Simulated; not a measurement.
Neutral thorium inside a hard spherical wall (all orbitals vanish at R), configuration held at [Rn] 6d2 7s2 and not refilled when levels cross. Method: scalar-relativistic Kohn-Sham, PBE, spin-polarised, spherical densities, point nucleus; open shells are filled with parallel spins first (spin-orbit coupling, left out, can overturn this in heavy ions); computed with a radial shooting solver on a logarithmic mesh with Libxc functionals. Eigenvalues in eV for spin up, with the zero of energy where the potential of the charges vanishes at infinity; a dash marks a level that is unbound or too diffuse for the functional's potential to be trusted. A positive occupied level is held by the wall or, in an anion where self-interaction has pushed it up, behind a barrier. The pressure on the wall is -dE/dV.

R (bohr)	E (hartree)	kinetic (hartree)	e(6s)	e(6p)	e(7s)	e(6d)	e(7p, empty)	e(7d, empty)	pressure (GPa)
free	-26447.6302	30866.169	-45.955	-23.555	-4.705	-3.452	-1.387	-	0
12	-26447.6299	30866.173	-45.929	-23.529	-4.685	-3.430	-1.299	1.720	0.00534
6	-26447.4800	30866.999	-43.143	-20.917	-1.805	-0.984	3.972	14.233	10.2
5	-26447.1903	30868.296	-40.527	-18.549	2.218	1.734	10.400	25.160	46.1
4	-26446.1678	30872.645	-35.034	-13.436	13.865	8.619	27.303	49.840	279
3.5	-26444.7254	30878.535	-29.754	-8.040	27.907	16.384	46.019	74.677	801
2.5	-26432.9067	30921.362	-2.533	24.861	115.51	63.989	151.72	202.03	10100
1.5	-26315.5358	31282.941	208.22	283.10	658.64	379.04	750.50	847.65	369000

Timing: 8 timed runs behind this took 0.35 to 0.39 s of wall time each (median 0.37 s), on one thread (processor not recorded).
